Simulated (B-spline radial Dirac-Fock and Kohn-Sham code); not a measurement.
## EELS cross sections of the Tb N1 edge

System: the free terbium atom, configuration [Xe] 4f9 6s2. Level of theory: the first Born approximation with generalised oscillator strengths from a Dirac-Hartree-Slater potential (longitudinal and transverse terms; continuum final states only, so no white lines or fine structure); a radial atomic solver. The edge is taken at 396.0 eV (tabulated value).

Generalised oscillator strength df/dE of the whole subshell in 10⁻³ per eV, against momentum transfer:

| q (1/a₀) | 3 eV above | 6 eV above | 10 eV above | 20 eV above |
| --- | --- | --- | --- | --- |
| 0.0400 | 0.909 | 0.904 | 0.893 | 0.875 |
| 0.0527 | 0.909 | 0.904 | 0.893 | 0.875 |
| 0.0695 | 0.909 | 0.904 | 0.893 | 0.875 |
| 0.0916 | 0.909 | 0.903 | 0.892 | 0.875 |
| 0.121 | 0.908 | 0.903 | 0.892 | 0.875 |
| 0.159 | 0.908 | 0.902 | 0.891 | 0.874 |
| 0.210 | 0.907 | 0.901 | 0.890 | 0.873 |
| 0.277 | 0.905 | 0.899 | 0.888 | 0.871 |
| 0.365 | 0.902 | 0.896 | 0.885 | 0.868 |
| 0.481 | 0.896 | 0.889 | 0.879 | 0.863 |
| 0.634 | 0.887 | 0.879 | 0.868 | 0.854 |
| 0.836 | 0.870 | 0.861 | 0.851 | 0.839 |
| 1.10 | 0.844 | 0.832 | 0.823 | 0.815 |
| 1.45 | 0.805 | 0.793 | 0.785 | 0.780 |
| 1.91 | 0.768 | 0.757 | 0.755 | 0.751 |
| 2.52 | 0.798 | 0.796 | 0.804 | 0.798 |
| 3.33 | 1.01 | 1.03 | 1.07 | 1.08 |
| 4.39 | 1.34 | 1.40 | 1.50 | 1.60 |
| 5.78 | 1.21 | 1.29 | 1.44 | 1.68 |
| 7.62 | 0.483 | 0.542 | 0.656 | 0.860 |
| 10.0 | 0.0496 | 0.0664 | 0.0955 | 0.151 |
| 13.2 | 0.00114 | 0.00152 | 0.00219 | 0.00355 |
| 17.5 | 0.00142 | 0.00168 | 0.00211 | 0.00291 |
| 23.0 | 0.000619 | 0.000683 | 0.000814 | 0.00108 |
| 30.3 | 1.51e-05 | 1.60e-05 | 1.82e-05 | 2.30e-05 |
| 40.0 | 2.65e-05 | 2.54e-05 | 2.54e-05 | 2.61e-05 |

As q goes to zero the values tend to the optical oscillator strength. At 20 eV above the edge the largest value on this grid is at q = 5.78 per a₀; a free electron at rest would take up the loss of 416 eV at q = 5.53 per a₀, where the Bethe ridge forms once the loss is well above the edge energy.

Values without a named source are computed, but for edge energies of neutral atoms, which are taken from tables.
